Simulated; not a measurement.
Lv, configuration [Rn] 5f14 6d10 7s2 7p(up 2.25, down 1.75) (fractional occupations, a model configuration). All-electron calculation, scalar-relativistic Kohn-Sham, PBE, spin-polarised, spherical densities, point nucleus. Program: a radial shooting solver on a logarithmic mesh with Libxc functionals.

Radial electron density D(r) = 4 pi r^2 rho(r):

```
   r/bohr * D(r) (the largest magnitude, 247, reaches the edge; | marks zero)
 0.001328 |                        *
 0.001829 |                              *
 0.002518 |                                    *
 0.003468 |                                        *
 0.004776 |                                         *
 0.006524 |                                       *
 0.008985 |                                   *
  0.01237 |                                 *
  0.01704 |                                        *
  0.02347 |                                                   *
  0.03232 |                                                     *
   0.0445 |                                            *
  0.06129 |                                             *
   0.0844 |                                                      *
   0.1162 |                                            *
   0.1601 |                                      *
   0.2204 |                                         *
   0.3035 |                      *
    0.418 |                 *
   0.5757 |               *
   0.7928 |        *
    1.083 |    *
    1.492 |  *
    2.054 |*
    2.829 |*
    3.895 *
    5.364 *
    7.387 *
    10.17 *
```

D(r) has 5 maxima, at r = 0.00448, 0.0289, 0.0858, 0.200, 0.460 bohr, and minima at 0.0112, 0.0518, 0.145, 0.380 bohr, inside which lie 1.76, 10.38, 30.13, 62.93 electrons.

The calculation behind this took 0.49 s of wall time on one thread (processor not recorded).
